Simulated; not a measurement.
An input meant for the cluster Ga3H2 (charge 0, doublet; atoms displaced at random, 0.08 Å in each coordinate).

```yaml
crystal:
  periodic: [false, false, false]
  atoms:
    - {symbol: Ga, position_ang: [2.302026, -1.324572, 1.212758]}
    - {symbol: Ga, position_ang: [2.118381, -0.417159, -3.884541]}
    - {symbol: Ga, position_ang: [-2.195780, 1.268393, -1.414187]}
    - {symbol: H, position_ang: [-5.172336, 2.778418, -0.616658]}
    - {symbol: H, position_ang: [2.888632, -2.525789, 4.360185]}
basis:
  gaussian: {orbitals: cc-pVDZ}
magnetization: {spin_polarized: true, initial_magnetization: 1}
hamiltonian: {xc: {name: HSE06}, dispersion: d4}
scf: {lower_state_search: off}
```

```sh
$ dft run in.yaml --threads 4 --pin off --events-out ev --progress --plain --max-ram 3916MiB
```

Shortened log:

```
Functional definition: HSE06
  name "HSE06"
  cite "Heyd, Scuseria & Ernzerhof, J. Chem. Phys. 118, 8207 (2003) doi:10.1063/1.1564060"
  cite "Krukau, Vydrov, Izmaylov & Scuseria, J. Chem. Phys. 125, 224106 (2006) doi:10.1063/1.2404663"
  cite "Heyd & Scuseria, J. Chem. Phys. 120, 7274 (2004) doi:10.1063/1.1668634"
  cite "Ernzerhof & Perdew, J. Chem. Phys. 109, 3313 (1998) doi:10.1063/1.476928"
  cite "Perdew, Burke & Ernzerhof, Phys. Rev. Lett. 77, 3865 (1996) doi:10.1103/PhysRevLett.77.3865"
  parent pbe
  parameter a = 0.25
  parameter omega = 0.11/bohr
  # The whole range is PBE's own exchange, as in plane waves. The composition of these papers is wPBEh.
  exchange = pbe_x - a*pbe_x_sr(omega) + a*exact_x_sr(omega)
  correlation = pbe_c
these checks for a lower state are left out or cut short: stability, starts, cluster_reference, orbital_swaps, neighbouring_geometries, increment
1060 factors; integrals over basis functions are off by at most 2.9e-4 eV
87 factors; integrals over basis functions are off by at most 4.5e-6 eV
mean field evaluation 1: about -157127.6357 eV, gradient 1.7e1 eV
mean field evaluation 2: about -157064.5122 eV, gradient 4.2e1 eV
mean field evaluation 4: about -157084.8004 eV, gradient 4.0e1 eV
mean field evaluation 8: about -157134.1613 eV, gradient 4.0e-1 eV
mean field evaluation 16: about -157134.7411 eV, gradient 7.4e-2 eV
mean field -157134.74241734 eV, -5774.5952740833 hartree, gradient 4.7e-6 eV, S^2 1.960856; 0 other end points of the search recorded, 0 dependent functions left out
reference -157134.74248005 eV, -5774.5952763879 hartree; 48, 47 occupied and 43, 44 virtual orbitals, 1060 factors
Total energy: -157134.82527413 eV, -5774.5983190141 hartree
Checks for a lower state left out: stability, starts, cluster_reference, orbital_swaps, neighbouring_geometries, increment
```

In this input the geometry is stretched to more than twice its size. The calculation finished and met its thresholds. The result belongs to that input, not to the species as meant.

HSE06 is defined as in plane-wave codes, on full-range PBE exchange. The charge 0 doublet is spin-contaminated (final ⟨S²⟩ up to 1.96, 0.75 for a pure state).

Time and hardware: the run behind this (5 atoms in its input) took 4.6 s on 4 threads of Arm Neoverse V2. The host was shared, so the time is rough. The program was a development build.
